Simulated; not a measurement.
Isolated molecules relaxed with PBE0-D4/def2-TZVP; ΔE leaves out vibrations. CCSD(T)/CBS is the MP2 limit (def2-TZVPP, def2-QZVPP) plus CCSD(T) − MP2 in def2-TZVPP, frozen cores. This one scheme is used for every species. DFT in def2-TZVPP. One conformer a species, not always the lowest. Close contacts that the SMILES don't draw, and that count in the energies: Al···F 2.03 Å in `N[SiH](F)[CH2][AlH2]`.

Consider the ligand exchange at the Si–C bond: `N[SiH](F)[CH2][AlH2]` + `N[SiH](O)S` → `N[Si@H](F)S[Si@@H](N)O` + `[CH3][AlH2]`.

`N[SiH](F)[CH2][AlH2]`:

```xyz
12

N     1.180   -0.043   -1.755
Si    0.093   -0.690   -0.639
F    -1.376    0.204   -0.659
C     0.426   -0.369    1.120
Al   -1.166    0.848    1.253
H     1.754    0.757   -1.547
H     1.120   -0.226   -2.742
H    -0.375   -2.002   -1.128
H     1.400    0.082    1.311
H     0.319   -1.266    1.735
H    -0.905    2.407    1.078
H    -2.471    0.299    1.971
```

`N[SiH](O)S`:

Cartesian coordinates in Å:
```
N -0.922 -1.024 -0.398
Si -0.055 0.348 0.093
O 0.315 1.341 -1.165
S 1.830 -0.233 0.917
H -1.916 -0.974 -0.554
H -0.486 -1.740 -0.955
H -0.894 1.056 1.090
H 0.846 2.117 -0.978
H 1.281 -0.893 1.951
```

`N[Si@H](F)S[Si@@H](N)O`:

```xyz
14

N     1.445    1.443   -2.131
Si    1.099    0.309   -0.923
O     1.127    1.014    0.540
S    -0.893   -0.542   -1.233
Si   -1.300   -1.341    0.661
N    -1.151   -0.105    1.862
F    -0.241   -2.437    1.138
H     1.934    1.177   -2.968
H     0.935    2.304   -2.234
H     2.071   -0.794   -1.085
H     0.452    0.701    1.173
H    -2.613   -2.018    0.596
H    -1.764    0.694    1.778
H    -1.102   -0.405    2.826
```

`[CH3][AlH2]`:

Z-matrix (Å, degrees):
```
C
Al 1 1.950
H 1 1.093 2 112.5
H 1 1.093 2 112.6 3 123.1
H 1 1.097 2 109.5 3 -118.4
H 2 1.590 1 120.6 3 29.8
H 2 1.590 1 120.6 3 -151.5
```

```tsv
level	ΔE (kcal/mol)
PBE-D4	-10.5
r2SCAN-D4	-9.3
PBE0-D4	-10.0
ωB97M-V	-7.8
B2PLYP	-9.2
MP2/def2-TZVPP	-9.5
SCS-MP2/def2-QZVPP	-8.9
CCSD/CBS(def2)	-8.3
```

Q: What does CCSD(T)/CBS give? (An estimate is asked.)

A: the program gave: -8.7 kcal/mol. The listed levels differ from it by -1.8, -0.6, -1.3, 0.9, -0.5, -0.8, -0.2, 0.4 kcal/mol.

Largest T1 diagnostic among the species: 0.012.

The D4 term adds −1.8 kcal/mol with B3LYP and −1.0 kcal/mol with PBE0; it sums over pairs of atoms, weighted by their polarisabilities, and B3LYP, whose exchange is more repulsive, gets the larger term.

B3LYP here is the variant with VWN-RPA as its local correlation; programs differ in this.

CCSD(T)/CBS has its own doubt, a few kJ/mol and more with outer-core shells, so smaller differences from it don't rank the levels.

Wall times of runs on species here (7 to 14 atoms): PBE-D4/def2-TZVPP single point (4 runs), 1.1 to 8 s each on 2 to 4 threads, plus one NVIDIA H100 GPU for one of the runs; r2SCAN-D4/def2-TZVPP single point (4 runs), 1.8 to 7.5 s each on 2 to 4 threads, plus one NVIDIA H100 GPU for one of the runs; wB97M-V/def2-TZVPP single point (4 runs), 3.9 to 18 s each on 2 to 4 threads, plus one NVIDIA H100 GPU for one of the runs; MP2/def2-QZVPP single point (3 runs), 8.5 to 24 s each on 2 to 4 threads, plus one NVIDIA H100 GPU for one of the runs; CCSD(T)/def2-TZVPP single point (4 runs), 6 s to 1.9 min each on 2 to 4 threads, plus one NVIDIA H100 GPU for one of the runs; CCSD(T)/def2-QZVPP single point, 6.2 min on 2 threads. They ran on various AMD EPYC and Arm Neoverse processors (where recorded). Some hosts and some GPUs were shared, and the program was a development build.
